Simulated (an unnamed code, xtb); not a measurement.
One start, two levels: [Ru(O)4]+ (intended: bonds Ru1–O2, Ru1–O3, Ru1–O4, Ru1–O5), every atom displaced at random, sigma 0.10 A.

```xyz
5

Ru    -0.0566     0.1508    -0.0613
O     -1.1688     0.1960    -1.2668
O      1.2397     1.1521     0.1381
O      0.7852    -1.4402    -0.2320
O     -0.7995    -0.0587     1.4220
```
Charge +1, spin multiplicity 2.

With GFN2-xTB in xtb the first stationary point (minimum) lies 63.6 kJ/mol below the start; the intended bonds are there; point group Td.

Problem. What does PBE-D3(BJ)/def2-TZVP with def2 ECPs, unrestricted (unnamed code) give from the same start?

Solution. The same connectivity: the first stationary point (minimum) lies 43.9 kJ/mol below the start; the intended bonds are there; point group C2v.
Bonds (Å): Ru1–O2 1.673, Ru1–O3 1.739, Ru1–O4 1.739, Ru1–O5 1.673; angles (°): O2–Ru1–O3 111.0, O2–Ru1–O4 111.0, O2–Ru1–O5 109.7, O3–Ru1–O4 102.8, O3–Ru1–O5 111.0, O4–Ru1–O5 111.0. Spin–orbit coupling is left out, which matters for heavy atoms. The multiplicity was held at 2; other spin states were not compared, and one may lie lower.
GFN2-xTB: This xTB method has no spin polarisation; the multiplicity only sets the occupations.
PBE-D3(BJ): Another start of this set ends 5.80 kJ/mol lower at this level (bonds 1 O–O, 4 O–Ru; C2).
PBE-D3(BJ): <S²> = 0.80. Bonds are judged by distance (1.2 times the sum of covalent radii, 1.32 for bridging hydrogen, 1.5 where pieces are held stiffly; atoms across a flat four-ring of two O, N, S or halogen bridges, and doubly bridged s-block atoms, are not joined).
